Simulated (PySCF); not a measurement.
A series of related molecules.

All values: PBE0/pcSseg-1 (PySCF) at GFN2-xTB geometries, gas phase, one conformer each.

Question: Rank by the highest IAO charge on any atom, highest value first.
A. `CC#C/C=C(\C(O)=O)C=O`
B. `CC#C/C=C(\C=O)OC`
C. `CC#C/C=C(\C=O)CO`
D. `C(#CC)/C=C(\C=O)N=C`
E. `O=C/C(C=C)=C/C#CC`

Answer: A (+0.515 e), C (+0.351 e), E (+0.248 e), D (+0.230 e), B (+0.212 e).

Question: Rank by the lowest IAO charge on any atom, lowest value first.
A. `CC#C/C=C(\C=O)CO`
B. `CC#C/C=C(\C=O)CC#N`
C. `CC#C/C=C(/C=O)C(=O)O`

Answer: A (-0.553 e), C (-0.487 e), B (-0.439 e).

Question: Rank by the lowest Hirshfeld charge on any atom, lowest value first.
A. `CC#C/C=C(\C=O)OC`
B. `C=C/C(C=O)=C\C#CC`
C. `C(O)/C(=C/C#CC)C=O`
D. `CC#C/C=C(/C=O)C(=O)O`

Answer: D (-0.265 e), C (-0.242 e), B (-0.225 e), A (-0.214 e).

All values together:

| SMILES | formula | μ (D) | HOMO (eV) | LUMO (eV) | lowest IAO charge (e) | highest IAO charge (e) | lowest Hirshfeld charge (e) | highest Hirshfeld charge (e) |
| --- | --- | --- | --- | --- | --- | --- | --- | --- |
| CC#C/C=C(\C=O)OC | C7H8O2 | 1.98 | -6.39 | -2.13 | -0.436 (C) | +0.212 (C) | -0.214 (O) | +0.109 (C) |
| CC#C/C=C(/C=O)C(=O)O | C7H6O3 | 3.29 | -7.49 | -2.81 | -0.487 (O) | +0.515 (C) | -0.265 (O) | +0.198 (C) |
| C=N/C(C=O)=C/C#CC | C7H7NO | 2.83 | -6.39 | -2.29 | -0.436 (C) | +0.230 (C) | -0.219 (O) | +0.113 (C) |
| CC#C/C=C(\C=O)CO | C7H8O2 | 4.92 | -7.30 | -2.42 | -0.553 (O) | +0.351 (H) | -0.242 (O) | +0.132 (H) |
| C=C/C(C=O)=C\C#CC | C8H8O | 4.04 | -6.70 | -2.38 | -0.437 (C) | +0.248 (C) | -0.225 (O) | +0.118 (C) |
| CC#C/C=C(\C=O)CC#N | C8H7NO | 5.05 | -7.54 | -2.63 | -0.439 (C) | +0.240 (C) | -0.229 (N) | +0.114 (C) |

Conformers: `[CH3:1][C:2]#[C:3]/[CH:4]=[C:5](\[CH:6]=[O:7])[O:8][CH3:9]` with C4–C5–C6–O7 180°, C4–C5–O8–C9 180°; `[CH3:1][C:2]#[C:3]/[CH:4]=[C:5](/[CH:6]=[O:7])[C:8](=[O:9])[OH:10]` with C4–C5–C6–O7 0°, C4–C5–C8–O9 0°, C5–C8–O10–H 180°; `[CH2:1]=[N:2]/[C:3]([CH:4]=[O:5])=[CH:6]/[C:7]#[C:8][CH3:9]` with C1–N2–C3–C4 -47°, N2–C3–C4–O5 9°; `[CH3:1][C:2]#[C:3]/[CH:4]=[C:5](\[CH:6]=[O:7])[CH2:8][OH:9]` with C4–C5–C6–O7 -178°, C4–C5–C8–O9 131°, C5–C8–O9–H 55°; `[CH2:1]=[CH:2]/[C:3]([CH:4]=[O:5])=[CH:6]\[C:7]#[C:8][CH3:9]` with C1–C2–C3–C4 -14°, C2–C3–C4–O5 176°; `[CH3:1][C:2]#[C:3]/[CH:4]=[C:5](\[CH:6]=[O:7])[CH2:8][C:9]#[N:10]` with C4–C5–C6–O7 -178°, C4–C5–C8–C9 40°.

Cost: 6 timed runs behind this (PBE0/pcSseg-1 NMR shielding; inputs of 16 to 17 atoms) took 74 s to 4.3 min of wall time each (median 2.4 min), on one thread of Intel Xeon at 2.5 GHz or Intel Xeon at 2.7 GHz. The hosts were shared with other jobs, which can slow a run.
